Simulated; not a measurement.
Q: These are the eigenvalues of the occupied orbitals of an atom or ion with whole-number occupations (eV). Method: non-relativistic Kohn-Sham, PBE, spin-polarised, spherical densities, point nucleus; computed with a radial shooting solver on a logarithmic mesh with Libxc functionals.

| orbital | eigenvalue |
|---|---|
| 1s up | -156814.3 |
| 1s down | -156814.3 |
| 2s up | -28434.15 |
| 2s down | -28434.09 |
| 2p up | -27702.14 |
| 2p down | -27702.10 |
| 3s up | -7726.530 |
| 3s down | -7726.105 |
| 3p up | -7351.298 |
| 3p down | -7350.897 |
| 3d up | -6649.560 |
| 3d down | -6649.253 |
| 4s up | -2218.861 |
| 4s down | -2218.671 |
| 4p up | -2032.828 |
| 4p down | -2032.631 |
| 4d up | -1682.777 |
| 4d down | -1682.561 |
| 4f up | -1189.044 |
| 4f down | -1188.722 |
| 5s up | -567.8336 |
| 5s down | -566.8232 |
| 5p up | -485.2710 |
| 5p down | -484.2587 |
| 5d up | -334.5543 |
| 5d down | -333.5442 |
| 5f up | -139.4165 |
| 5f down | -138.4420 |
| 6s up | -103.7503 |
| 6s down | -103.3514 |
| 6p up | -74.8582 |
| 6p down | -74.5123 |
| 6d up | -28.1223 |
| 6d down | -27.7546 |
| 7s up | -10.6243 |
| 7s down | -9.0932 |
| 7p up | -5.0797 |

Which element is it, and in what charge state? The configuration may be excited. Open shells, if any, are filled with parallel spins first.

A: Z = 114, flerovium, charge 0: Fl in [Rn] 5f13 6d10 7s2 7p3. The list shows which subshells hold electrons but not how many an open one holds; the 1s level, -5762.8 hartree, gives Z - s = 107.4 by -(Z - s)^2/2, which with screening narrows Z to a few neighbours, and the depths of the outer levels then fix element, charge and occupations together.

Run time: the run behind this took 0.3 s of wall time on one thread (processor not recorded).
